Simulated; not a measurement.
Values are calculated unless marked as measured or tabulated.
The curium ion Cm7+, configuration [Hg] 5f5 6p4.

Level of theory: scalar-relativistic Kohn-Sham, PBEsol, spin-polarised, spherical densities, finite nucleus; open shells are filled with parallel spins first (spin-orbit coupling, left out, can overturn this in heavy ions); Fermi nuclear charge, rms radius 5.8153 fm (a radial shooting solver on a logarithmic mesh with Libxc functionals).

Energy parts (eV):
| part | energy |
|---|---|
| total | -848466.53 |
| kinetic | 1015217.96 |
| electron-nucleus | -2155415.93 |
| Hartree | 305317.63 |
| exchange-correlation | -13586.20 |

Orbitals (lengths in bohr, moments of r in powers of bohr; r(max) is where P^2 peaks):
orbital  occ.  eigenvalue (eV)      <r>       <r^4>    r(max)      <r^2>
1s up       1        -128755.2  0.01281   1.559e-07  0.007513  0.0002318
1s down     1        -128755.1  0.01281   1.559e-07  0.007513  0.0002318
2s up       1        -24555.89  0.05373  0.00002089   0.04520   0.003443
2s down     1        -24555.80  0.05373  0.00002089   0.04520   0.003443
2p up       3        -20116.60  0.05065  0.00001986   0.03910   0.003149
2p down     3        -20116.48  0.05065  0.00001986   0.03910   0.003149
3s up       1        -6358.075   0.1387   0.0007348    0.1283    0.02206
3s down     1        -6357.284   0.1387   0.0007346    0.1283    0.02206
3p up       3        -5137.749   0.1439   0.0009049    0.1321    0.02405
3p down     3        -5136.918   0.1439   0.0009048    0.1321    0.02405
3d up       5        -4143.967   0.1312   0.0007026    0.1082    0.02010
3d down     5        -4143.295   0.1312   0.0007024    0.1082    0.02010
4s up       1        -1731.483   0.2990     0.01451    0.2849     0.1008
4s down     1        -1730.889   0.2990     0.01451    0.2850     0.1008
4p up       3        -1333.231   0.3238     0.02058    0.3066     0.1190
4p down     3        -1332.693   0.3238     0.02056    0.3066     0.1190
4d up       5        -955.4379   0.3351     0.02550    0.3092     0.1291
4d down     5        -954.8430   0.3350     0.02546    0.3092     0.1290
4f up       7        -563.9173   0.3274     0.02735    0.2661     0.1249
4f down     7        -563.0770   0.3273     0.02724    0.2662     0.1248
5s up       1        -466.7866   0.6129      0.2458    0.5852     0.4197
5s down     1        -464.2288   0.6116      0.2435    0.5845     0.4179
5p up       3        -340.6301   0.6909      0.4061    0.6519     0.5352
5p down     3        -337.4479   0.6888      0.4010    0.6508     0.5320
5d up       5        -213.6289   0.7977      0.7697    0.7298     0.7206
5d down     5        -209.7880   0.7941      0.7565    0.7276     0.7142
5f up       5         -95.6878    1.066       2.915    0.8918      1.321
5f down     0         -91.0987    1.065       2.973    0.8848      1.323
6s up       1        -142.6131    1.276       4.501     1.205      1.807
6s down     1        -137.6481    1.280       4.595     1.203      1.820
6p up       3        -107.8025    1.494       8.520     1.403      2.479
6p down     1        -103.2769    1.510       8.973     1.408      2.535

The highest occupied level is 5f up at -95.688 eV. For comparison, the ionisation energy in NIST's Atomic Spectra Database is 112 eV (theoretical). In exact Kohn-Sham theory the highest level is minus the ionisation energy, but local and semilocal functionals leave it too shallow, through self-interaction and a potential that decays too fast; potentials with the right tail come closer.

Time and hardware: the calculation behind this took 0.33 s (wall time) on one thread (processor not recorded).
